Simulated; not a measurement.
The numbers below are computed, except where a source is named.
Exchange energies: the exact (Fock) value of the Kohn-Sham orbitals and density-functional approximations, as 100 (|E| - |E exact|)/|E exact|, negative where the magnitude is too small. Species: Lr2+ [Rn] 5f14 7s1; Xe [Xe]; Tb4+ [Xe] 4f7; N3+ [He] 2s2; Yb2+ [Xe] 4f14. Code: a radial shooting solver on a logarithmic mesh with Libxc functionals. Model: non-relativistic Kohn-Sham, LDA (Slater exchange, Perdew-Wang correlation), spin-polarised, spherical densities, point nucleus. Every spin shell is full or empty, so the densities are truly spherical. Functionals are evaluated on that one density, not self-consistently.

functional           Lr2+        Xe      Tb4+       N3+      Yb2+
exact (hartree)  -519.379  -178.945  -241.301  -5.09970  -275.509
LDA                 -3.35     -4.71     -4.20    -12.74     -3.80
B88                 +0.09     +0.01     +0.14     -0.13     +0.34
PBE                 -0.30     -0.43     -0.30     -0.93     -0.09
revPBE              -0.23     -0.31     -0.19     +0.27     +0.01
RPBE                -0.20     -0.26     -0.14     +0.61     +0.05
WC                  -0.52     -0.84     -0.64     -2.98     -0.40
AM05                -3.19     -4.41     -3.94    -10.06     -3.57
G96                 +0.51     +0.35     +0.51     -0.12     +0.72
EV93                -0.54     -0.38     -0.35     +4.57     -0.20
APBE                +0.23     +0.28     +0.36     +0.63     +0.54
TASK                -1.62     -2.20     -1.97     -2.89     -1.76

Run times: 5 timed runs behind this needed 0.07 to 0.34 s of wall time each (median 0.22 s), on one thread (processor not recorded).
